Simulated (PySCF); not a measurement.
## Rn⁷¹⁺: ionisation energy

Rn⁷¹⁺ [Ne] 3s2 3p3 (4S) → Rn⁷²⁺ [Ne] 3s2 3p2 (3P), as a difference of total energies. All numbers are calculated (PySCF 2.14, scalar relativity by spin-free X2C-1e, in an even-tempered Gaussian basis (17 s from 23 bohr⁻², ratio 2.5; 12 p from 30 bohr⁻², ratio 2.5; 4 d from 110 bohr⁻², ratio 2.7; 4 f from 170 bohr⁻², ratio 2.7)). Correlated levels: outer shells: 1s2 frozen; virtual orbitals above 40 to 60 times the deepest correlated orbital energy dropped. The calculations carry no spin-orbit coupling.

| method | ionisation energy (eV) |
| --- | --- |
| UHF | 8963.8 |
| LDA | 8962.5 |
| PBE | 8964.1 |
| PBE0 | 8964.4 |
| r2SCAN | 8966.1 |
| PW91 | 8965.0 |
| r2SCANh | 8966.0 |
| MP2 (outer shells) | 8964.6 |
| SCS-MP2 (outer shells) | 8964.3 |

Spin-orbit coupling is strong in these open shells (close to jj coupling). The scalar numbers leave it out and a first-order estimate fails, so it can dominate the gap to the real levels.

The ground level that NIST lists for one species does not belong to the high-spin term computed here, so part of any gap is the choice of state.

Breit and QED terms and the two-electron picture change are absent.

For comparison: 8710 ± 60 eV (theoretical estimate listed by NIST; NIST Atomic Spectra Database, ionization energies).
